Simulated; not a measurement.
The mean radii <r> (bohr) of the occupied orbitals of an atom or ion are listed with their occupations. Method: scalar-relativistic Kohn-Sham, LB94 model potential, spin-polarised, spherical densities, finite nucleus; Fermi nuclear charge, rms radius of each element as measured or else 0.836 A^(1/3) + 0.57 fm; computed with a radial shooting solver on a logarithmic mesh with Libxc functionals.

orbital  occ.      <r>
1s down     1  0.01103
1s up       1  0.01103
2s up       1  0.04627
2s down     1  0.04627
2p up       3  0.04513
2p down     3  0.04513
3s up       1   0.1201
3s down     1   0.1201
3p up       3   0.1276
3p down     3   0.1276
3d up       5   0.1171
3d down     5   0.1171
4s up       1   0.2572
4s down     1   0.2572
4p up       3   0.2834
4p down     3   0.2834
4d up       5   0.2924
4d down     5   0.2924
4f up       7   0.2799
4f down     7   0.2800
5s up       1   0.5136
5s down     1   0.5136
5p up       3   0.5888
5p down     3   0.5888
5d up       5   0.6745
5d down     5   0.6748
6s down     1    1.103
6s up       1    1.102
6p down     3    1.392
6p up       3    1.396
5f down     7   0.8942
5f up       7   0.8936
7s up       1    2.805
7s down     1    2.798
6d up       2    2.188

Name the element and its charge. Open shells, if any, are filled with parallel spins first.

Answer. Z = 105, dubnium, charge +1: Db+ in [Rn] 5f14 6d2 7s2. The 1s radius gives Z: for a bare nucleus <r> = (2 gamma + 1)/(2Z) with gamma = sqrt(1 - (Z/c)^2), 0.01088 bohr for Z = 105, and screening makes it slightly larger (0.01103 here). The occupations add up to 104, and the charge is Z minus that.

The calculation behind this needed 4.5 s of wall time on one thread (processor not recorded).
